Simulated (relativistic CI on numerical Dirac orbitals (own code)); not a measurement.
# What each ingredient does to the levels of Es⁴³⁺

Base calculation: Dirac-Coulomb-Breit CI, orbitals from a KLI potential per configuration, QED by a radiative potential, unscaled Slater integrals.

Configurations in the expansion (outside the closed core [Ar] 3d10): 4s²4p⁶4d¹⁰4f¹⁰, 4s²4p⁶4d⁹4f¹¹, 4s²4p⁶4d¹⁰4f⁹5s, 4s²4p⁶4d⁸4f¹², 4s²4p⁶4d¹⁰4f⁸5s², 4s²4p⁵4d¹⁰4f¹¹, 4s²4p⁴4d¹⁰4f¹², 4s4p⁶4d¹⁰4f¹¹, 4s²4p⁵4d⁹4f¹², 4p⁶4d¹⁰4f¹², 4s4p⁶4d⁹4f¹². Levels of other configurations are missing.

Variants: (1) one mean potential for all configurations; (2) only the first 3 configurations. Shifts of the energy above 4s²4p⁶4d¹⁰4f¹⁰ ⁵I8, in cm⁻¹, for the lowest level and the first level of each name with at least 55 % of one term (blank where a level changes its place among those of its configuration and J or its character, or is not in the variant):

```csv
Level,Base,Δ(1),Δ(2)
4s²4p⁶4d¹⁰4f¹⁰ ⁵I8,0,0,0
4s²4p⁶4d¹⁰4f¹⁰ ⁵I7,141013,-313,-152
4s²4p⁶4d¹⁰4f¹⁰ ³L9,208583,-187,-1381
4s²4p⁶4d¹⁰4f¹⁰ ³P0,224327,+306,+10705
4s²4p⁶4d¹⁰4f¹⁰ ³M10,235306,-162,-2344
4s²4p⁶4d¹⁰4f¹⁰ ³F2,300204,-51,+7254
4s²4p⁶4d¹⁰4f¹⁰ ⁵I6,307982,-535,+1382
4s²4p⁶4d¹⁰4f¹⁰ ⁵F2,348663,-471,+4199
4s²4p⁶4d¹⁰4f¹⁰ ³M9,375373,-467,-2021
```

At this charge energies of transitions that change n are usually good to better than 1 %, and those within a shell (Δn = 0) to a few per cent.

Ionisation energy from the two ground configurations alone: base 2125.29 eV. The NIST ASD value (theoretical) is 2040 eV. The gap of more than 2 % comes from missing correlation, or from a tabulated value that is itself an estimate.

LS names give the leading component of a level, which can be under half, so a name can repeat, a term be missing and a line seem to break the LS rules.

Timing: 3 timed runs behind this needed 0.35 to 1.2 s of wall time each, on one thread (processor not recorded).
